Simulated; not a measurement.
Reaction (redistribution): `[F][Sn][SH]` + `CC(C)OBS` → `CC(C)[O][Sn][SH]` + `FBS`

Computed with an electronic-structure code on PBE0-D4/def2-TZVP structures; ΔE is electronic, products minus reactants. CBS: MP2 limit from def2 TZ/QZ plus the TZ coupled-cluster correction, frozen cores. This one scheme is used for every species. Functionals use def2-TZVPP. B3LYP here is the variant with VWN-RPA as its local correlation; programs differ in this. Elements past krypton have def2 core potentials. For Sn outer-core shells are correlated without core-valence functions, which leaves a few kJ/mol of doubt a bond. Each species was taken in one conformer, which may not be the lowest.

```csv
level,ΔE (kJ/mol),difference from CCSD(T)/CBS
PBE-D4,39.9,3.8
r2SCAN-D4,42.0,5.9
PBE0-D4,40.6,4.5
B3LYP-D4,38.1,2.0
ωB97X-V,44.4,8.3
ωB97M-V,43.3,7.2
B2PLYP,42.5,6.4
PBE,46.9,10.8
r2SCAN,43.6,7.5
PBE0,47.0,10.9
B3LYP,49.9,13.8
HF/def2-TZVPP,49.4,13.3
MP2/def2-TZVPP,30.9,-5.2
SCS-MP2/def2-TZVPP,34.9,-1.2
CCSD/def2-TZVPP,36.6,0.5
CCSD(T)/def2-TZVPP,33.3,-2.8
HF/def2-QZVPP,51.0,14.9
MP2/def2-QZVPP,33.1,-3.0
SCS-MP2/def2-QZVPP,37.2,1.1
HF/CBS(def2),51.3,15.2
MP2/CBS(def2),33.7,-2.4
CCSD/CBS(def2),39.3,3.2
CCSD(T)/CBS,36.1,0
```

Largest T1 diagnostic among the species: 0.016.

In def2-TZVPP, CCSD(T) changes the Hartree–Fock value by −16.0 kJ/mol (the triples alone add −3.2 kJ/mol) and MP2 changes it by −18.5 kJ/mol. The D4 term adds −11.7 kJ/mol with B3LYP and −6.4 kJ/mol with PBE0; it sums over pairs of atoms, weighted by their polarisabilities, and B3LYP, whose exchange is more repulsive, gets the larger term.

CCSD(T)/CBS has its own doubt, a few kJ/mol and more with outer-core shells, so smaller differences from it don't rank the levels.

Wall-clock times of runs on species here (4 to 15 atoms): PBE0-D4/def2-TZVPP single point (4 runs), 0.5 to 25 s each on 2 to 4 threads, plus one NVIDIA H100 GPU for 2 of the runs; CCSD(T)/def2-QZVPP single point (2 runs), 39 s to 3.1 min each on 2 to 4 threads. They ran on AMD EPYC 7R13 or AMD EPYC 9R45 (where recorded). Some hosts and some GPUs were shared with other jobs. The program was a development build.
